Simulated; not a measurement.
A set of 12 reactions (substitution), with CCSD(T)/CBS values in kJ/mol:

| reaction | ΔE |
| --- | --- |
| `C/C=[N]\[GeH3]` + `BN` → `BN/C=[N]/[GeH3]` + CH₄ | -17.2 |
| `OC(F)(F)[SiH3]` + NH₃ → `NC(F)(F)[SiH3]` + H₂O | 13.7 |
| `C=CC(=C)C` + H–F → `C=C(C)F` + `C=C` | 61.5 |
| `C[SiH](Cl)CCl` + `FC1NCO1` → `CN1COC1F` + `ClC[SiH2]Cl` | 70.7 |
| `[OH][GaH][CH2][SiH3]` + `OB[SiH3]` → `[SiH3]BOC[SiH3]` + `[OH][GaH2]` | 119.6 |
| `Fc1cccs1` + HCl → `Clc1cccs1` + H–F | -35.6 |
| `C[CH2][AlH][CH3]` + `NCS` → `CCNCS` + `[CH3][AlH2]` | 42.5 |
| `C/C=C(\C)I` + NH₃ → CH₃NH₂ + `C=C(C)I` | 50.4 |
| `N=C(O)C[SiH2]Cl` + `O[SiH3]` → `[SiH3]OC[SiH2]Cl` + `N=CO` | 91.7 |
| `C/C=C(\C)I` + H–F → `C/C=C(/C)F` + HI | 28.6 |
| `C[S][Mg][S]C` + `[CH3][GeH2][SeH]` → `[CH3][GeH2][Se]C` + `C[S][Mg][SH]` | -25.8 |
| `CO[SiH](O)S` + `O=C[SiH](O)O` → `CO[SiH](O)C=O` + `O[SiH](O)S` | 1.0 |

Gas-phase electronic energies from the program, PBE0-D4/def2-TZVP geometries. CBS: MP2 limit from def2 TZ/QZ plus the TZ coupled-cluster correction, frozen cores. This one scheme is used for every species. Double bonds are as drawn, so ΔE can hold a change between cis and trans. Functionals use def2-TZVPP. B3LYP here is the variant with VWN-RPA as its local correlation; programs differ in this. Elements past krypton have def2 core potentials. For Ga, Ge, I, Mg, Se outer-core shells are correlated without core-valence functions, which leaves a few kJ/mol of doubt a bond. Scalar relativity is left out up to krypton. Each species was taken in one conformer, which may not be the lowest.

Give the mean, mean absolute and largest difference (level minus CCSD(T)/CBS, kJ/mol) for: PBE-D4, r2SCAN-D4, PBE0-D4, B3LYP-D4, B2PLYP, PBE, HF/def2-TZVPP, MP2/def2-TZVPP, CCSD/def2-TZVPP, CCSD(T)/def2-TZVPP, MP2/def2-QZVPP, HF/CBS(def2), MP2/CBS(def2), CCSD/CBS(def2). (Estimate.)

Computed: 
| level | mean | mean absolute | largest |
| --- | --- | --- | --- |
| PBE-D4 | -3.1 | 5.7 | -17.0 |
| r2SCAN-D4 | -2.6 | 6.7 | -24.6 |
| PBE0-D4 | -2.2 | 4.7 | -17.5 |
| B3LYP-D4 | -4.7 | 7.6 | -20.6 |
| B2PLYP | -3.7 | 6.6 | -18.9 |
| PBE | -4.0 | 8.3 | -24.6 |
| HF/def2-TZVPP | -8.2 | 15.6 | -44.9 |
| MP2/def2-TZVPP | 1.5 | 5.0 | 10.8 |
| CCSD/def2-TZVPP | -2.4 | 4.9 | -14.9 |
| CCSD(T)/def2-TZVPP | -1.7 | 3.5 | -8.7 |
| MP2/def2-QZVPP | 2.5 | 6.1 | 16.1 |
| HF/CBS(def2) | -8.4 | 15.6 | -44.0 |
| MP2/CBS(def2) | 3.2 | 7.3 | 19.5 |
| CCSD/CBS(def2) | -0.6 | 1.7 | -6.2 |

The largest T1 diagnostic in the set is 0.015, for `[OH][GaH2]` (customary mark 0.02).

CCSD(T)/CBS is a level of theory with its own doubt, and the functionals carry their triple-zeta basis error, so these figures describe this set and don't rank the functionals.

Wall-clock times of runs on species here (2 to 14 atoms): PBE-D4/def2-TZVPP single point (44 runs), 0.2 to 10 s each on 2 to 4 threads, plus one NVIDIA H100 GPU for one of the runs; r2SCAN-D4/def2-TZVPP single point (44 runs), 0.45 to 15 s each on 2 to 4 threads, plus one NVIDIA H100 GPU for one of the runs; MP2/def2-QZVPP single point (32 runs), 4.3 s to 1.8 min each on 2 to 4 threads, plus one NVIDIA H100 GPU for 3 of the runs; PBE0-D4/def2-TZVP vibrational analysis (31 runs), 0.8 s to 11 min each on 2 to 4 threads, plus one NVIDIA H100 GPU for one of the runs. They ran on various AMD EPYC, Arm Neoverse and Intel Xeon processors (where recorded). Some hosts and some GPUs were shared with other jobs. The program was a development build.
